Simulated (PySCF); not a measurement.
## At³⁺ (astatine, charge +3) across methods

[Xe] 4f14 5d10 6s2 6p2, high-spin 3P determinant. Computed with PySCF 2.14 in aug-cc-pVQZ-PP with ECP60MDF (7s7p5d3f2g, 92 functions), with a scalar-relativistic core potential.

```csv
method,E (hartree),mean ε 6s α (eV),mean ε 6s β (eV),mean ε 6p α (eV),Σ⟨r²⟩ (bohr²),⟨S²⟩
PBE0,-260.4064,-49.752,-47.390,-34.409,40.17,2.002
PBE,-260.4219,-47.823,-46.286,-33.068,40.18,2.001
UHF,-259.38254,-54.378,-49.317,-37.601,40.49,2.006
B3LYP,-260.4791,-49.294,-47.374,-34.067,40.24,2.001
r2SCAN,-260.5127,-48.460,-46.286,-33.511,40.12,2.003
r2SCANh,-260.4909,-49.170,-46.749,-34.000,40.13,2.003
BP86,-260.5492,-47.947,-46.491,-33.172,40.12,2.001
TPSS,-260.3228,-47.881,-46.110,-33.115,40.20,2.001
LDA,-260.0545,-48.138,-46.840,-33.198,40.22,2.001
```

Energies and moments cover only the electrons outside the core potential. Spin-orbit coupling is strong in this species (close to jj coupling), so the high-spin LS determinant is a model state, not a physical level.
